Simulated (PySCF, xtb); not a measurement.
Al(F)3(OH2) (AlF₃H₂O), SMILES O.[F][Al]([F])[F] (of its parts, which are bonded in the computed structure), neutral, multiplicity 1.

GFN2-xTB in xtb at its own geometry gives an orbital gap of 8.78 eV and a dipole moment of 6.74 D.

Geometry: PBE-D3(BJ)/def2-SVP.

**Question.** What does PBE0/def2-TZVP (PySCF) give? (Estimate from the structure and the level; the computed values follow.)

**Answer.** gap 9.82 eV (levels -10.73 and -0.91 eV), dipole 4.91 D.
